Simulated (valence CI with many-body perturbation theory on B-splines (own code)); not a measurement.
## Ac⁷⁺: electric-dipole lines

Calculated by valence CI with perturbative core correlation (CI+MBPT): four valence electrons over a frozen Dirac-Fock core [Xe] 4f14 5d10, radial functions for each j: 11 s, 11 p, 9 d, 7 f, 5 g, 2 h, 1 i, with the one-electron correlation potential Σ1, the two-electron term Σ2, the three-electron term Σ3, Breit, model QED; selected CI, second order for the rest, scaled by the run's own slope (own B-spline code, finite nucleus).

No measured levels were compared; by estimate levels hold to about 250 cm⁻¹ or 0.2 % of their energy and the worst to 1 %, as in measured heavy ions of charge 2 to 7; those with d or f electrons hold less well. Core correlation moves these levels by up to 16000 cm⁻¹, and in measured spectra 5 to 20 % of such shifts remained as error; rates that hang on mixing are uncertain with them.

Lines 1 to 50 of 231 in falling wavelength, among levels below 50.347 eV, chosen from the strongest by gf and those to the six lowest levels. Wavelengths and rates use the calculated energies, so an error of 500 cm⁻¹ moves a line at 10280 Å by 5.1 % and its rate by three times that or more. Electric multipoles are in the length gauge, E1 and E2 with the static RPA response of the core. Weak lines are less certain than strong ones. Lines between different terms over intervals too small for the method are left out, as are lines whose strength nearly cancels. Where a level lies close to another of its J and parity, the split of strength between their lines is uncertain. The highest levels of a list are the least certain.

Levels are named by their leading jj configuration (3d3/2^4 stands for four electrons in 3d with j = 3/2), which in mixed levels can hold well under half, so a name can repeat and another be missing. Letters in brackets count levels of one name in rising energy.

```
λ vac (Å)                           Upper                       Lower   A (s⁻¹)  S (a.u.) with core polarisation  S without
    10280          (6s 6p1/2^2 6p3/2) J=2      (5f5/2 6s^2 6p1/2) J=3  1.18e+03                         3.16e-03   3.96e-03
     1927          (6s^2 6p1/2 7p1/2) J=1         (6s^2 6p1/2 7s) J=1  3.61e+08                         3.82e+00   4.09e+00
     1887          (6s^2 6p1/2 7p1/2) J=1         (6s^2 6p1/2 7s) J=0  2.00e+08                         1.99e+00   2.14e+00
     1753      (6s 6p1/2 6p3/2^2) J=2 [a]      (5f7/2 6s^2 6p1/2) J=3  4.66e+07                         6.19e-01   7.45e-01
     1692          (6s^2 6p1/2 7p1/2) J=0         (6s^2 6p1/2 7s) J=1  8.10e+08                         1.94e+00   2.08e+00
     1688          (6s 6p1/2^2 6p3/2) J=2          (6s^2 6p3/2^2) J=2  1.19e+06                         1.41e-02   2.15e-02
     1572          (6s 6p1/2^2 6p3/2) J=1          (6s^2 6p3/2^2) J=0  5.82e+05                         3.35e-03   5.76e-03
     1528      (6s 6p1/2 6p3/2^2) J=2 [a]      (5f5/2 6s^2 6p1/2) J=3  5.91e+06                         5.20e-02   6.22e-02
     1508          (6s 6p1/2 6p3/2^2) J=3      (5f7/2 6s^2 6p1/2) J=4  1.09e+08                         1.29e+00   1.52e+00
     1470          (6s^2 6p1/2 6d3/2) J=2      (5f5/2 6s^2 6p1/2) J=3  2.85e+08                         2.23e+00   2.62e+00
     1444          (6s^2 6p3/2 6d5/2) J=2      (5f7/2 6s^2 6p3/2) J=3  1.62e+08                         1.21e+00   1.42e+00
     1394          (5f5/2 5f7/2 6s^2) J=2         (6s^2 6p1/2 7s) J=1  1.26e+08                         8.39e-01   8.98e-01
     1368          (6s 6p1/2^2 6d3/2) J=2      (5f5/2 6s 6p1/2^2) J=3  3.99e+08                         2.52e+00   3.05e+00
     1365          (6s^2 6p3/2 6d3/2) J=1      (5f5/2 6s^2 6p3/2) J=1  7.60e+07                         2.86e-01   3.31e-01
     1362          (6s 6p1/2^2 6d3/2) J=1      (5f5/2 6s 6p1/2^2) J=2  5.25e+08                         1.96e+00   2.39e+00
     1339          (6s^2 6p3/2 6d3/2) J=2      (5f5/2 6s^2 6p3/2) J=2  6.29e+07                         3.73e-01   4.34e-01
     1338          (6s^2 6p3/2 6d5/2) J=4      (5f7/2 6s^2 6p3/2) J=5  3.82e+08                         4.07e+00   4.71e+00
     1327          (6s 6p1/2^2 6d3/2) J=2      (5f5/2 6s 6p1/2^2) J=2  4.80e+07                         2.76e-01   3.37e-01
     1324          (6s^2 6p3/2 6d3/2) J=0      (5f5/2 6s^2 6p3/2) J=1  3.14e+08                         3.59e-01   4.13e-01
     1314          (5f5/2 5f7/2 6s^2) J=1         (6s^2 6p1/2 7s) J=0  1.57e+08                         5.27e-01   5.58e-01
     1300          (6s^2 6p3/2 6d3/2) J=1      (5f5/2 6s^2 6p3/2) J=2  2.14e+08                         6.96e-01   8.02e-01
     1298          (6s 6p1/2 6p3/2^2) J=3      (5f5/2 6s^2 6p1/2) J=3  8.56e+06                         6.47e-02   7.79e-02
     1291          (6s^2 6p1/2 6d3/2) J=1      (5f5/2 6s^2 6p1/2) J=2  3.42e+08                         1.09e+00   1.27e+00
     1285          (6s^2 6p3/2 6d5/2) J=2      (5f5/2 6s^2 6p3/2) J=3  4.72e+07                         2.47e-01   2.84e-01
     1284          (6s^2 6p3/2 6d5/2) J=4      (5f7/2 6s^2 6p3/2) J=4  5.31e+07                         4.99e-01   5.69e-01
     1267          (5f7/2 6s 6p1/2^2) J=3      (5f7/2 6s^2 6p3/2) J=4  6.76e+07                         4.75e-01   5.40e-01
     1242          (6s^2 6p3/2 6d3/2) J=3      (5f7/2 6s^2 6p3/2) J=4  1.82e+08                         1.21e+00   1.38e+00
     1239          (6s 6p1/2^2 6p3/2) J=1          (6s^2 6p3/2^2) J=2  4.87e+06                         1.37e-02   2.30e-02
     1221          (6s^2 6p3/2 6d5/2) J=1      (5f7/2 6s^2 6p3/2) J=2  3.28e+08                         8.85e-01   1.02e+00
     1220          (6s^2 6p3/2 6d3/2) J=2      (5f5/2 6s^2 6p3/2) J=3  2.19e+08                         9.81e-01   1.10e+00
     1201          (6s^2 6p1/2 6d5/2) J=3      (5f7/2 6s^2 6p1/2) J=4  3.01e+08                         1.80e+00   2.03e+00
     1185          (6s^2 6p3/2 6d3/2) J=3      (5f5/2 6s^2 6p3/2) J=3  4.33e+07                         2.49e-01   2.88e-01
     1172          (6s^2 6p1/2 6d5/2) J=2      (5f7/2 6s^2 6p1/2) J=3  3.60e+08                         1.43e+00   1.63e+00
     1140          (6s^2 6p3/2 6d5/2) J=3      (5f5/2 6s^2 6p3/2) J=4  3.58e+08                         1.83e+00   2.09e+00
     1067          (6s^2 6p1/2 6d5/2) J=2      (5f5/2 6s^2 6p1/2) J=3  2.34e+06                         7.02e-03   5.81e-03
     1063          (6s^2 6p1/2 6d5/2) J=3      (5f5/2 6s^2 6p1/2) J=3  9.05e+06                         3.76e-02   3.65e-02
     1014          (6s^2 6p1/2 7p1/2) J=0  (6s 6p1/2 6p3/2^2) J=1 [a]  3.71e+08                         1.91e-01   1.96e-01
     1013      (6s 6p1/2 6p3/2^2) J=2 [b]      (5f7/2 6s^2 6p1/2) J=3  7.70e+07                         1.97e-01   2.16e-01
     1013                (6s 6p3/2^3) J=2      (5f7/2 6s^2 6p3/2) J=3  1.44e+08                         3.70e-01   3.95e-01
    999.3          (6s^2 6p3/2 6d5/2) J=3      (5f7/2 6s^2 6p3/2) J=4  5.55e+07                         1.91e-01   2.07e-01
    934.2          (6s^2 6p1/2 7p1/2) J=1      (6s^2 6p1/2 6d3/2) J=1  5.39e+08                         6.51e-01   6.72e-01
    933.4      (6s 6p1/2 6p3/2^2) J=2 [b]      (5f5/2 6s^2 6p1/2) J=3  1.44e+06                         2.90e-03   1.13e-03
    881.0  (5f7/2 6s 6p1/2 6p3/2) J=5 [a]      (5f7/2 6s^2 6p3/2) J=5  4.39e+07                         1.63e-01   2.49e-01
    875.3          (6s^2 6p1/2 7p1/2) J=0      (6s^2 6p1/2 6d3/2) J=1  2.82e+09                         9.34e-01   9.24e-01
    870.0      (6s 6p1/2 6p3/2^2) J=2 [a]          (6s^2 6p3/2^2) J=2  3.45e+07                         5.60e-02   9.24e-02
    851.0          (6s^2 6p1/2 6d3/2) J=2          (6s^2 6p3/2^2) J=2  5.35e+06                         8.14e-03   1.62e-02
    837.5          (6s^2 6p1/2 6d3/2) J=1          (6s^2 6p3/2^2) J=0  2.04e+07                         1.77e-02   2.38e-02
    834.2          (5f5/2 5f7/2 6s^2) J=2      (6s^2 6p1/2 6d5/2) J=3  1.60e+08                         2.29e-01   2.14e-01
    821.3      (5f5/2 6s 6p1/2 6p3/2) J=5      (5f7/2 6s^2 6p3/2) J=5  1.54e+08                         4.63e-01   6.97e-01
    818.9          (6s 6p1/2^2 6d3/2) J=2      (6s^2 6p1/2 6d3/2) J=1  2.26e+08                         3.06e-01   4.96e-01
```

The run behind this took 7.7 min of wall time on one thread of Intel Xeon at 2.3 GHz. The host was shared with other jobs.
